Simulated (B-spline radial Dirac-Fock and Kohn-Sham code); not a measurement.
X-ray lines that fill the 2s vacancy in Bk⁴⁺

System: Bk⁴⁺, [Rn] 5f7.

The run's input, task.json:

```json
{"items": [{
  "Z": 97,
  "q": 4,
  "cfg": [[1, 0, 2], [2, 0, 2], [2, 1, 6], [3, 0, 2], [3, 1, 6], [3, 2, 10], [4, 0, 2], [4, 1, 6], [4, 2, 10], [4, 3, 14], [5, 0, 2], [5, 1, 6], [5, 2, 10], [5, 3, 7], [6, 0, 2], [6, 1, 6]],
  "A": 247,
  "rrms": 5.8153,
  "do": ["binding", "quiet", "decay"],
  "holes": ["K", "L1", "L2", "L3", "M1", "M2", "M3", "M4", "M5", "N1", "N2", "N3", "N4", "N5", "N6", "N7"]
}]}
```

Run with: `python xray_run.py task.json out`

The computed values come from a B-spline atomic structure program: one-electron (LDA, Dirac) transition rates at Dirac-Fock energies.

| line | multipole | energy (eV) | width (meV) | share (%) |
| --- | --- | --- | --- | --- |
| L1-L3 | E1 | 5831.9 | 238 | 7.37 |
| Lβ4 (L1-M2) | E1 | 19118.3 | 1150 | 35.7 |
| Lβ3 (L1-M3) | E1 | 20280.8 | 872 | 27.0 |
| L1-M4 | E2 | 20910.7 | 59.8 | 1.85 |
| L1-M5 | E2 | 21136.4 | 88.7 | 2.74 |
| Lγ2 (L1-N2) | E1 | 23697.7 | 316 | 9.79 |
| Lγ3 (L1-N3) | E1 | 24011.5 | 282 | 8.73 |
| L1-N4 | E2 | 24306.5 | 10.5 | 0.323 |
| L1-N5 | E2 | 24363.1 | 16.9 | 0.522 |
| L1-O2 | E1 | 24938.9 | 82.1 | 2.54 |
| Lγ4 (L1-O3) | E1 | 25016.8 | 74.9 | 2.32 |
| L1-O4 | E2 | 25133.0 | 2.08 | 0.0643 |
| L1-O5 | E2 | 25144.8 | 3.40 | 0.105 |
| L1-P2 | E1 | 25240.1 | 15.8 | 0.490 |
| L1-P3 | E1 | 25254.7 | 13.8 | 0.428 |

The listed lines hold 100.0 % of the radiative rate. The radiative width is 3.23 eV in the length form and 3.26 eV in the velocity form; the two differ because the transition energies are not eigenvalue differences of the potential that gave the orbitals.
